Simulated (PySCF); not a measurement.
C3H3ClF2O.
Numbering: `[O:1]=[CH:2][C:3]([F:4])([F:5])[CH2:6][Cl:7]` (hydrogens: H8 on C2; H9, H10 on C6)

Structure used (B3LYP/6-31G*), in Å, numbered top down from 1:
```
atom  x, y, z in Å
O1     1.1833    1.5562   -0.7528
C2     1.3403    0.5519   -0.1065
C3     0.2439   -0.5199    0.0329
F4     0.4350   -1.4019   -1.0064
F5     0.4581   -1.2030    1.1890
C6    -1.1836   -0.0114   -0.0625
Cl7   -1.6138    1.0252    1.3415
H8     2.2891    0.2940    0.4055
H9    -1.8638   -0.8639   -0.0820
H10   -1.2892    0.5839   -0.9693
```

Computed, not measured: B3LYP/6-31G* geometry optimisation, gas phase (PySCF).

Masses are those of the commonest isotopes; rigid-rotor values at the optimised geometry. The values belong to one conformer with, in the numbering `[O:1]=[CH:2][C:3]([F:4])([F:5])[CH2:6][Cl:7]`, O1–C2–C3–F4 90°, C2–C3–C6–Cl7 -68°.

Problem. Give the principal moments of inertia and the rotational constants in cm⁻¹.

Solution. Ia = 177.58, Ib = 299.40, Ic = 373.14 u·Å²; 505379 MHz·u·Å²/I gives 2846, 1688 and 1354 MHz, that is A = 0.09493, B = 0.05631, C = 0.04518 cm⁻¹.

Problem. What kind of rotor is it?

Solution. An asymmetric top; Ray's κ = -0.553.

Problem. Is it planar, by Δ = Ic − Ia − Ib?

Solution. Not planar: Δ = Ic − Ia − Ib = -103.84 u·Å². For a rigid frame Δ = −2 Σ m c², so Σ m c² = 51.92 u·Å² lies off the ab plane: 6.94 from hydrogen and 44.99 from heavier atoms. The atom farthest from that plane is 1.67 Å away.

Problem. Give the other two planar moments, Paa and Pbb, and the rms extents of the mass along the axes.

Solution. Paa = Σ m a² = (Ib + Ic − Ia)/2 = 247.47 and Pbb = Σ m b² = (Ia + Ic − Ib)/2 = 125.66 u·Å². With the mass M = 127.98 u, the rms extents √(P/M) along a, b and c are 1.39, 0.99, 0.64 Å.

Problem. List the rotational levels J(Ka,Kc) to J = 3 (cm⁻¹).

Solution. Above 0(0,0):
J = 1: 1(0,1) 0.1015, 1(1,1) 0.1401, 1(1,0) 0.1512
J = 2: 2(0,2) 0.3024, 2(1,2) 0.3319, 2(1,1) 0.3653, 2(2,1) 0.4812, 2(2,0) 0.4833
J = 3: 3(0,3) 0.5990, 3(1,3) 0.6185, 3(1,2) 0.6850, 3(2,2) 0.7857, 3(2,1) 0.7956, 3(3,1) 1.0078, 3(3,0) 1.0080
The levels of one J sum to (2J + 1)J(J + 1)(A + B + C)/3.

Problem. Which types of transition are allowed, and where do some lines up to J = 3 fall?

Solution. The dipole components are |μa| = 0.72 D, |μb| = 0.94 D, |μc| = 0.36 D. The squared components, which scale the intensities, stand as 0.60 : 1.00 : 0.15 (a : b : c). Some lines, for components of 0.1 D or more:

```json
{"type": "a", "branch": "Q", "J(Ka,Kc)": "1(1,0) ← 1(1,1)", "MHz": "334", "lower level (cm⁻¹)": "0.140"}
{"type": "c", "branch": "Q", "J(Ka,Kc)": "3(1,3) ← 3(0,3)", "MHz": "586", "lower level (cm⁻¹)": "0.599"}
{"type": "a", "branch": "Q", "J(Ka,Kc)": "2(1,1) ← 2(1,2)", "MHz": "1001", "lower level (cm⁻¹)": "0.332"}
{"type": "c", "branch": "Q", "J(Ka,Kc)": "3(2,2) ← 3(1,2)", "MHz": "3017", "lower level (cm⁻¹)": "0.685"}
{"type": "c", "branch": "Q", "J(Ka,Kc)": "2(2,1) ← 2(1,1)", "MHz": "3474", "lower level (cm⁻¹)": "0.365"}
{"type": "b", "branch": "Q", "J(Ka,Kc)": "2(2,0) ← 2(1,1)", "MHz": "3536", "lower level (cm⁻¹)": "0.365"}
{"type": "b", "branch": "R", "J(Ka,Kc)": "2(0,2) ← 1(1,1)", "MHz": "4865", "lower level (cm⁻¹)": "0.140"}
{"type": "a", "branch": "R", "J(Ka,Kc)": "2(1,2) ← 1(1,1)", "MHz": "5751", "lower level (cm⁻¹)": "0.140"}
{"type": "a", "branch": "R", "J(Ka,Kc)": "2(0,2) ← 1(0,1)", "MHz": "6023", "lower level (cm⁻¹)": "0.101"}
{"type": "c", "branch": "Q", "J(Ka,Kc)": "3(3,1) ← 3(2,1)", "MHz": "6361", "lower level (cm⁻¹)": "0.796"}
{"type": "a", "branch": "R", "J(Ka,Kc)": "3(1,3) ← 2(1,2)", "MHz": "8591", "lower level (cm⁻¹)": "0.332"}
{"type": "a", "branch": "R", "J(Ka,Kc)": "3(2,1) ← 2(2,0)", "MHz": "9363", "lower level (cm⁻¹)": "0.483"}
{"type": "b", "branch": "R", "J(Ka,Kc)": "3(1,3) ← 2(0,2)", "MHz": "9478", "lower level (cm⁻¹)": "0.302"}
{"type": "b", "branch": "R", "J(Ka,Kc)": "2(2,1) ← 1(1,0)", "MHz": "9892", "lower level (cm⁻¹)": "0.151"}
{"type": "c", "branch": "R", "J(Ka,Kc)": "2(2,1) ← 1(1,1)", "MHz": "10226", "lower level (cm⁻¹)": "0.140"}
{"type": "c", "branch": "R", "J(Ka,Kc)": "3(2,2) ← 2(1,2)", "MHz": "13602", "lower level (cm⁻¹)": "0.332"}
{"type": "b", "branch": "R", "J(Ka,Kc)": "3(3,1) ← 2(2,0)", "MHz": "15724", "lower level (cm⁻¹)": "0.483"}
{"type": "b", "branch": "R", "J(Ka,Kc)": "3(3,0) ← 2(2,1)", "MHz": "15794", "lower level (cm⁻¹)": "0.481"}
```

Whether it is a minimum is left open (no frequencies). Zero-point vibration and centrifugal distortion are left out. Quadrupole hyperfine structure (35Cl) is left out.

Hardware: one thread, Intel Xeon at 2.70 GHz (x86_64), shared host with 64 logical CPUs at a one-minute load of 58. Cost: 2.2 min of wall time, 0.51 GiB resident at most. That covers the optimisation of the geometry.
